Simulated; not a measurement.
CH9NSSi2 (`C[SiH](S)N[SiH3]`), relaxed with RKS PBE-D4/def2-SVP from a rough embedded geometry. The force threshold is 0.03 eV/Å; the program also tests the step.

Total charge 0; spin multiplicity 1.

Start:

```xyz
14

C    -1.728    0.540   -0.138
Si   -0.090    0.292   -0.774
S     0.511    2.073   -1.782
N     1.118    0.053    0.403
Si    1.060   -1.459    1.091
H    -2.505    0.773   -0.953
H    -1.819    1.363    0.564
H    -2.168   -0.377    0.361
H    -0.010   -0.820   -1.782
H     0.473    2.879   -0.760
H     1.993    0.299    0.005
H     1.430   -2.421   -0.014
H    -0.332   -1.724    1.658
H     2.066   -1.471    2.121
```

```
         step  energy (eV)  largest force (eV/Å)  largest move (Å)
            1  -29239.1974                 3.098             0.000
            2  -29239.8308                 1.119             0.194
            3  -29239.9742                 0.481             0.195
            4  -29240.0133                 0.319             0.200
            5  -29240.0316                 0.188             0.049
            6  -29240.0581                 0.190             0.189
            7  -29240.0703                 0.074             0.157
 8 (rejected)  -29240.0695                 0.213             0.196
            9  -29240.0710                 0.140             0.098
           10  -29240.0759                 0.098             0.097
           11  -29240.0809                 0.056             0.067
           12  -29240.0832                 0.068             0.086
13 (rejected)  -29240.0825                 0.144             0.172
14 (rejected)  -29240.0495                 0.636             0.086
           15  -29240.0845                 0.007             0.043
           16  -29240.0856                 0.047             0.098
           17  -29240.0859                 0.040             0.018
           18  -29240.0863                 0.026             0.046
           19  -29240.0865                 0.029             0.044
```

End:

```xyz
14

C    -1.761    0.361   -0.178
Si   -0.127    0.431   -1.105
S     0.476    2.462   -1.576
N     1.131   -0.357   -0.170
Si    1.074   -1.376    1.256
H    -2.525    0.910   -0.761
H    -1.685    0.832    0.822
H    -2.111   -0.683   -0.042
H    -0.280   -0.151   -2.485
H     0.602    2.829   -0.267
H     2.068   -0.231   -0.574
H     1.419   -2.817    0.967
H    -0.322   -1.322    1.809
H     2.041   -0.889    2.304
```

Hardware: 2 threads of an AMD EPYC 7R13 on a shared host. Wall time 43 s, peak host memory 0.23 GiB.
